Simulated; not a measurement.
Values are calculated unless marked as measured or tabulated.
Species: Rg. Configuration: [Hg] 5f14 6p5 6d10 7s1 7p1 (a chosen configuration; the ground configuration is not known).

Level of theory: scalar-relativistic Kohn-Sham, SOGGA, spin-polarised, spherical densities, point nucleus; open shells are filled with parallel spins first (spin-orbit coupling, left out, can overturn this in heavy ions) (a radial shooting solver on a logarithmic mesh with Libxc functionals).

Energy parts (hartree):
total: -45910.6653
kinetic: 61381.7190
electron-nucleus: -122984.7647
Hartree: 16353.9175
exchange-correlation: -661.5372

Orbitals (lengths in bohr, moments of r in powers of bohr; <r^-3> diverges for s and p1/2):
1s up: occ. 1; eigenvalue (hartree) -6941.845; <1/r> 187.5
1s down: occ. 1; eigenvalue (hartree) -6941.841; <1/r> 187.5
2s up: occ. 1; eigenvalue (hartree) -1407.340; <1/r> 44.07
2s down: occ. 1; eigenvalue (hartree) -1407.338; <1/r> 44.07
2p up: occ. 3; eigenvalue (hartree) -1055.729; <1/r> 30.98; <r^-3> 111500
2p down: occ. 3; eigenvalue (hartree) -1055.726; <1/r> 30.98; <r^-3> 111500
3s up: occ. 1; eigenvalue (hartree) -375.8825; <1/r> 15.64
3s down: occ. 1; eigenvalue (hartree) -375.8801; <1/r> 15.64
3p up: occ. 3; eigenvalue (hartree) -282.1810; <1/r> 12.12; <r^-3> 29230
3p down: occ. 3; eigenvalue (hartree) -282.1787; <1/r> 12.12; <r^-3> 29230
3d up: occ. 5; eigenvalue (hartree) -225.9159; <1/r> 10.92; <r^-3> 2590
3d down: occ. 5; eigenvalue (hartree) -225.9136; <1/r> 10.92; <r^-3> 2590
4s up: occ. 1; eigenvalue (hartree) -106.7156; <1/r> 6.813
4s down: occ. 1; eigenvalue (hartree) -106.7122; <1/r> 6.813
4p up: occ. 3; eigenvalue (hartree) -76.47885; <1/r> 5.500; <r^-3> 8449
4p down: occ. 3; eigenvalue (hartree) -76.47534; <1/r> 5.500; <r^-3> 8449
4d up: occ. 5; eigenvalue (hartree) -55.07031; <1/r> 4.922; <r^-3> 705.1
4d down: occ. 5; eigenvalue (hartree) -55.06658; <1/r> 4.922; <r^-3> 705.1
4f up: occ. 7; eigenvalue (hartree) -35.03205; <1/r> 4.565; <r^-3> 165.4
4f down: occ. 7; eigenvalue (hartree) -35.02852; <1/r> 4.565; <r^-3> 165.4
5s up: occ. 1; eigenvalue (hartree) -27.41615; <1/r> 3.215
5s down: occ. 1; eigenvalue (hartree) -27.40960; <1/r> 3.215
5p up: occ. 3; eigenvalue (hartree) -17.40715; <1/r> 2.613; <r^-3> 2396
5p down: occ. 3; eigenvalue (hartree) -17.40083; <1/r> 2.613; <r^-3> 2396
5d up: occ. 5; eigenvalue (hartree) -9.65478; <1/r> 2.227; <r^-3> 175.6
5d down: occ. 5; eigenvalue (hartree) -9.64646; <1/r> 2.228; <r^-3> 175.8
5f up: occ. 7; eigenvalue (hartree) -2.55719; <1/r> 1.781; <r^-3> 29.34
5f down: occ. 7; eigenvalue (hartree) -2.54279; <1/r> 1.784; <r^-3> 29.44
6s up: occ. 1; eigenvalue (hartree) -4.92119; <1/r> 1.451
6s down: occ. 1; eigenvalue (hartree) -4.89395; <1/r> 1.452
6p up: occ. 3; eigenvalue (hartree) -2.27518; <1/r> 1.106; <r^-3> 468.6
6p down: occ. 2; eigenvalue (hartree) -2.24291; <1/r> 1.106; <r^-3> 469.3
6d up: occ. 5; eigenvalue (hartree) -0.39404; <1/r> 0.7384; <r^-3> 18.80
6d down: occ. 5; eigenvalue (hartree) -0.35785; <1/r> 0.7418; <r^-3> 18.97
7s up: occ. 1; eigenvalue (hartree) -0.42594; <1/r> 0.5250
7s down: occ. 0; eigenvalue (hartree) -0.38399; <1/r> 0.5281
7p up: occ. 1; eigenvalue (hartree) -0.08407; <1/r> 0.3036; <r^-3> 26.30

The highest occupied level is 7p up at -2.288 eV. The configuration is held as typed, so some empty levels lie below it. Spin moment in Bohr magnetons: 3.

The run behind this took 0.44 s (wall time) on one thread of Arm Neoverse V2. The host was shared with other jobs.
